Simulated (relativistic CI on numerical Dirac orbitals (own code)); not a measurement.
**Electric-dipole transitions in Ac⁵⁴⁺**

Computed by Dirac-Coulomb-Breit CI, KLI orbitals optimised for each configuration, model QED (radiative potential, 1s self-energy scaled to tabulated hydrogen-like ionisation energies), unscaled Slater integrals (own radial code, finite nucleus).

Configurations in the expansion (outside the closed core [Ar] 3d10): 4s2 4p5, 4s 4p6, 4s2 4p4 4d, 4s2 4p4 4f, 4s 4p5 4d, 4s 4p5 4f, 4s2 4p3 4d 4f, 4p6 4d, 4s 4p4 4d2, 4p6 4f, 4s 4p4 4f2, 4p5 4d2, 4p4 4d3, 4p4 4d2 4f. Double excitations out of closed p, d and f shells are left out; levels of such configurations are missing from the list, as are those of other unlisted configurations, and high levels can miss mixing partners.

```csv
λ vac (nm),Lower,Upper,A (s⁻¹),log gf,S velocity/length
2.5555,4s2 4p5 2P°_3/2 [1],4s2 4p4 4d 2S_1/2 [21],9.18e+12,0.25,0.87
2.5615,4s2 4p5 2P°_3/2 [1],4s2 4p4 4d 2P_3/2 [20],6.15e+12,0.38,0.82
2.5666,4s2 4p5 2P°_3/2 [1],4s2 4p4 4d 2D_5/2 [19],6.23e+12,0.57,0.87
2.5875,4s2 4p5 2P°_1/2 [7],4s2 4p4 4d 2D_3/2 [70],4.72e+12,0.28,0.87
2.8881,4s2 4p4 4d 4D_5/2 [3],4s 4p5 4d 2D°_3/2 [48],2.26e+12,0.05,1.06
2.8928,4s2 4p4 4d 4F_9/2 [9],4s 4p5 4d 2F°_7/2 [53],2.58e+12,0.41,1.06
2.9080,4s2 4p4 4d 2F_7/2 [5],4s 4p5 4d 2F°_5/2 [47],3.25e+12,0.39,1.07
2.9708,4s2 4p4 4d 2G_7/2 [18],4s 4p5 4d 2F°_5/2 [177],3.14e+12,0.40,1.05
2.9731,4s2 4p4 4d 2D_5/2 [11],4s 4p5 4d 2D°_5/2 [54],2.77e+12,0.34,1.13
3.0211,4s2 4p4 4d 2F_7/2 [8],4s 4p5 4d 2D°_5/2 [50],1.94e+12,0.20,1.11
3.0311,4s2 4p4 4d 4D_5/2 [3],4s 4p5 4d 4D°_5/2 [44],1.63e+12,0.13,1.08
3.0426,4s2 4p4 4d 2F_7/2 [5],4s 4p5 4d 4F°_7/2 [45],1.90e+12,0.32,1.14
3.1009,4s2 4p4 4d 4F_9/2 [9],4s 4p5 4d 4F°_9/2 [49],1.72e+12,0.39,1.16
4.0617,4s2 4p4 4d 2F_7/2 [5],4s2 4p4 4f 2G°_9/2 [30],7.47e+11,0.27,1.23
4.2032,4s2 4p5 2P°_1/2 [7],4s2 4p4 4d 2P_1/2 [41],2.71e+12,0.16,0.74
4.2931,4s2 4p5 2P°_1/2 [7],4s2 4p4 4d 2D_3/2 [39],1.83e+12,0.31,0.78
4.3311,4s2 4p5 2P°_3/2 [1],4s2 4p4 4d 2D_5/2 [13],1.56e+12,0.42,0.81
4.3402,4s2 4p4 4f 2G°_9/2 [30],4s2 4p3 4d 4f 2H_11/2 [131],1.21e+12,0.61,0.74
4.4053,4s2 4p5 2P°_3/2 [1],4s2 4p4 4d 2P_3/2 [12],1.15e+12,0.13,0.70
4.5985,4s2 4p4 4d 4F_9/2 [9],4s2 4p4 4f 4G°_11/2 [35],5.68e+11,0.33,1.24
```

Terms are leading LS components. Brackets give the number of a level in order of energy, since labels repeat. The list gives strong lines, with weight on those to low levels, among the lowest 200 of 2463 levels, so that lines to higher ones, which can be the strongest, are missing. Levels whose partners in the same complex of configurations lie outside the list can be far off, and so can their lines. Rates are taken at the computed energies, electric ones in the length gauge. A velocity-to-length ratio far from 1 marks an uncertain rate.

At this charge energies of transitions that change n are usually good to better than 1 %, and those within a shell (Δn = 0) to a few per cent.

Question: From the table, what is the radiative lifetime of 4s2 4p4 4d 2S_1/2?

Answer: The listed rates from this level add up to about 9.18e+12 s⁻¹, 100 % of its decay; with all channels τ = 1.09e-13 s.

LS names give the leading component of a level, which can be under half, so a name can repeat, a term be missing and a line seem to break the LS rules.

Time and hardware: the run behind this needed 1.4 s (wall time) on one thread of Arm Neoverse V2. The host was shared, so the time is rough.
